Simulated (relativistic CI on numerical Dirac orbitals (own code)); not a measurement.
Computed by Dirac-Coulomb-Breit CI, orbitals from a KLI potential per configuration, model QED (radiative potential, 1s self-energy scaled to tabulated hydrogen-like ionisation energies), unscaled Slater integrals (own radial code, finite nucleus).

Configurations in the expansion (outside the closed core [Ar] 3d10): 4s2.4p6.4d2, 4s2.4p6.4d.4f, 4s2.4p5.4d3, 4s2.4p5.4d2.4f, 4s.4p6.4d3, 4s.4p6.4d2.4f, 4s2.4p6.4f.5s, 4s2.4p6.4d.5s, 4s2.4p6.4d.5p, 4s2.4p6.4d.5d, 4s2.4p5.4d2.5s, 4p6.4d3.4f, 4s2.4p6.4d.5f, 4s.4p6.4d.4f.5s, 4s2.4p6.4d.5g, 4s2.4p6.5s.5p, 4s2.4p5.4d2.5d, 4s.4p6.4d2.5s, 4s2.4p6.4d.6s, 4s2.4p6.4d.6d, 4s2.4p6.4f2, 4s2.4p5.4f3, 4s.4p6.4f3, 4p6.4d4, 4p5.4d5, 4p5.4d4.4f, 4s2.4p6.4f.5p, 4s2.4p5.4f2.5p, 4s.4p6.4f2.5p, 4s2.4p6.5s2, 4s2.4p5.4f.5s2, 4s.4p6.4f.5s2, 4s2.4p6.5p2, 4s2.4p5.4f.5p2, 4s.4p6.4f.5p2, 4p6.4d3.5s, 4p5.4d4.5s, 4p5.4d3.4f.5s, 4s.4p6.4d.5s2, 4s.4p5.4d.4f.5s2, 4p6.4d.4f.5s2. Double excitations out of closed p, d and f shells are left out; levels of such configurations are missing from the list, as are those of other unlisted configurations, and high levels can miss mixing partners. These lack a partner that the ground configuration has and come out too high: 4s2.4p5.4d2.5s, 4s2.4p5.4d2.5d, 4s.4p6.4d2.5s.

At this charge energies of transitions that change n are usually good to better than 1 %, and those within a shell (Δn = 0) to a few per cent.

Outline of the computed level scheme of Pa LIV. Lowest level of each configuration: 4s2.4p6.4d2 3F_2 at 0.000 eV; 4s2.4p5.4d3 3D°_2 at 223.711 eV; 4s2.4p6.4d.4f 3H°_4 at 319.771 eV.

Some strong electric-dipole decays among the lowest 45 levels: 4s2.4p6.4d.4f 3F°_2 → 4s2.4p6.4d2 3F_2 (2.2e+12 s⁻¹); 4s2.4p5.4d3 3D°_1 → 4s2.4p6.4d2 3F_2 (9.1e+11 s⁻¹); 4s2.4p5.4d3 3D°_1 → 4s2.4p6.4d2 3F_2 (7.6e+11 s⁻¹); 4s2.4p5.4d3 3F°_2 → 4s2.4p6.4d2 3F_2 (4.9e+11 s⁻¹); 4s2.4p5.4d3 3D°_1 → 4s2.4p6.4d2 3P_0 (4.2e+11 s⁻¹); 4s2.4p5.4d3 3G°_3 → 4s2.4p6.4d2 3F_2 (3.7e+11 s⁻¹); 4s2.4p5.4d3 3P°_2 → 4s2.4p6.4d2 3F_2 (9.9e+10 s⁻¹); 4s2.4p5.4d3 3D°_1 → 4s2.4p6.4d2 3P_0 (8.1e+10 s⁻¹).

LS names give the leading component of a level, which can be under half, so a name can repeat, a term be missing and a line seem to break the LS rules.

The run behind this needed 11 s (wall time) on one thread of Intel Xeon 6975P-C (Granite Rapids). The host was shared, so the time is rough.
